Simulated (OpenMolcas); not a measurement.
## At6+: effect of the active space

```
Program             : OpenMolcas
Method              : SS-CASPT2 or its RAS form, IPEA 0.25 Eh, imaginary shift 0.1 Eh
Basis               : ANO-RCC-VQZP
Scalar Hamiltonian  : DKH2, point nucleus
Spin-orbit coupling : RASSI with atomic mean-field integrals over the reference wave functions, term energies averaged over their components
```

A. 1 electron in 4 orbitals (6s 6p); 2S+1 = 2 even, 1 root; 2S+1 = 2 odd, 3 roots; closed shells correlated: 5d; CASPT2 step roughly 1.8 core-seconds
B. 1 electron in 9 orbitals (RAS2 6s 6p; RAS3 6d, at most 1 electron); 2S+1 = 2 even, 1 root; 2S+1 = 2 odd, 3 roots; closed shells correlated: 5d; CASPT2 step about 3 core-seconds

Energies in cm-1 above 6s 2S 1/2.

| Level | A | B |
| --- | --- | --- |
| 6s 2S 1/2 | 0.0 | 0.0 |
| 6p 2P* 1/2 | 117721 | 117732 |
| 6p 2P* 3/2 | 152609 | 152621 |

Between A and B the level of the table that moves most is 6p 2P* 1/2, by 11 cm-1 (lowest in A, highest in B).

Spin-orbit splittings of 6p shells tend to come out small when the coupling is added on scalar orbitals. With one active electron, CASPT2 adds the correlation within the correlated inactive shells and between them and that electron, and leaves the splitting within a term as the reference gives it. With one active electron outside closed inactive shells, the extra shells (6d) add no correlation to the reference (holds for B). Levels of configurations outside the active space are missing.

* marks odd parity.

Hardware used for the timed runs behind this: one thread of Arm Neoverse V1 (where recorded). Some hosts were shared with other jobs.
